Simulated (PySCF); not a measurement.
## The potential of point charges around `CCO[C@@H]1CC(=O)CS1`

Species: `CCO[C@@H]1CC(=O)CS1`. Coordinates (GFN2-xTB, Å) and charges (e) from the PBE0/pcSseg-1 density (PySCF):

```json
{"atom": "C1", "x": "-2.894", "y": "0.193", "z": "-0.352", "Mulliken": "-0.3057", "IAO": "-0.4380", "Hirshfeld": "-0.1241", "ESP-fitted": "-0.2307"}
{"atom": "C2", "x": "-1.605", "y": "0.980", "z": "-0.565", "Mulliken": "+0.0173", "IAO": "-0.0538", "Hirshfeld": "+0.0031", "ESP-fitted": "+0.3468"}
{"atom": "O3", "x": "-0.539", "y": "0.548", "z": "0.264", "Mulliken": "-0.4757", "IAO": "-0.3877", "Hirshfeld": "-0.1344", "ESP-fitted": "-0.3180"}
{"atom": "C4", "x": "0.103", "y": "-0.612", "z": "-0.136", "Mulliken": "-0.1223", "IAO": "+0.0161", "Hirshfeld": "+0.0409", "ESP-fitted": "-0.0085"}
{"atom": "C5", "x": "1.106", "y": "-1.016", "z": "0.930", "Mulliken": "-0.1342", "IAO": "-0.3303", "Hirshfeld": "-0.0883", "ESP-fitted": "-0.5176"}
{"atom": "C6", "x": "2.376", "y": "-0.212", "z": "0.742", "Mulliken": "+0.2051", "IAO": "+0.4012", "Hirshfeld": "+0.1735", "ESP-fitted": "+0.6791"}
{"atom": "O7", "x": "3.208", "y": "-0.034", "z": "1.586", "Mulliken": "-0.3395", "IAO": "-0.3946", "Hirshfeld": "-0.2311", "ESP-fitted": "-0.4960"}
{"atom": "C8", "x": "2.485", "y": "0.345", "z": "-0.661", "Mulliken": "-0.2902", "IAO": "-0.4118", "Hirshfeld": "-0.0882", "ESP-fitted": "-0.3358"}
{"atom": "S9", "x": "1.133", "y": "-0.334", "z": "-1.652", "Mulliken": "-0.0001", "IAO": "+0.0225", "Hirshfeld": "-0.0237", "ESP-fitted": "-0.1980"}
{"atom": "H10", "x": "-3.166", "y": "0.202", "z": "0.701", "Mulliken": "+0.1226", "IAO": "+0.1490", "Hirshfeld": "+0.0423", "ESP-fitted": "+0.0571"}
{"atom": "H11", "x": "-3.693", "y": "0.651", "z": "-0.927", "Mulliken": "+0.1200", "IAO": "+0.1514", "Hirshfeld": "+0.0503", "ESP-fitted": "+0.0579"}
{"atom": "H12", "x": "-2.787", "y": "-0.839", "z": "-0.676", "Mulliken": "+0.1144", "IAO": "+0.1373", "Hirshfeld": "+0.0393", "ESP-fitted": "+0.0601"}
{"atom": "H13", "x": "-1.293", "y": "0.927", "z": "-1.616", "Mulliken": "+0.1156", "IAO": "+0.1285", "Hirshfeld": "+0.0237", "ESP-fitted": "-0.0246"}
{"atom": "H14", "x": "-1.756", "y": "2.027", "z": "-0.293", "Mulliken": "+0.1241", "IAO": "+0.1539", "Hirshfeld": "+0.0481", "ESP-fitted": "-0.0016"}
{"atom": "H15", "x": "-0.597", "y": "-1.415", "z": "-0.391", "Mulliken": "+0.1478", "IAO": "+0.1341", "Hirshfeld": "+0.0392", "ESP-fitted": "+0.1858"}
{"atom": "H16", "x": "0.703", "y": "-0.849", "z": "1.929", "Mulliken": "+0.1646", "IAO": "+0.1798", "Hirshfeld": "+0.0565", "ESP-fitted": "+0.2107"}
{"atom": "H17", "x": "1.366", "y": "-2.072", "z": "0.826", "Mulliken": "+0.1675", "IAO": "+0.1779", "Hirshfeld": "+0.0612", "ESP-fitted": "+0.1839"}
{"atom": "H18", "x": "2.401", "y": "1.434", "z": "-0.624", "Mulliken": "+0.1883", "IAO": "+0.1807", "Hirshfeld": "+0.0537", "ESP-fitted": "+0.1676"}
{"atom": "H19", "x": "3.440", "y": "0.084", "z": "-1.116", "Mulliken": "+0.1803", "IAO": "+0.1837", "Hirshfeld": "+0.0578", "ESP-fitted": "+0.1818"}
```

Points outside the species (Å): A (8.2, -3.8, 5.1); B (1.7, -2.9, 5.2); C (4.1, 2.7, 4.9); D (-8.3, 2.5, -1.5).

Task: Find the potential V = 14.3996 V·Å × Σ q/r of each set of charges at these points.

Result: In volts:

| point | nearest atom | distance (Å) | Mulliken | IAO | Hirshfeld | ESP-fitted |
| --- | --- | --- | --- | --- | --- | --- |
| A | O7 | 7.17 | -0.113 | -0.124 | -0.074 | -0.102 |
| B | H16 | 3.99 | -0.086 | -0.105 | -0.063 | -0.054 |
| C | O7 | 4.39 | -0.387 | -0.387 | -0.208 | -0.299 |
| D | H11 | 5.00 | +0.122 | +0.119 | +0.063 | +0.100 |

Task: How far are the other sets from the ESP-fitted one at these points?

Result: Root-mean-square difference: Mulliken 0.048 V, Hirshfeld 0.051 V, IAO 0.053 V. The ESP scheme fits charges at the nuclei, held to the total charge, to the electrostatic potential on points at 1.4 to 2.0 times the van der Waals radii.

Task: What energy would a point charge of +2 e have at C in the field of the ESP charges, leaving out polarisation?

Result: -0.598 eV = -57.7 kJ/mol, an attraction.

Isolated species at its GFN2-xTB geometry (one conformer only).

Timing: the PBE0/pcSseg-1 NMR shielding run behind this (19 atoms in its input) took 39 s of wall time on one thread (processor not recorded).
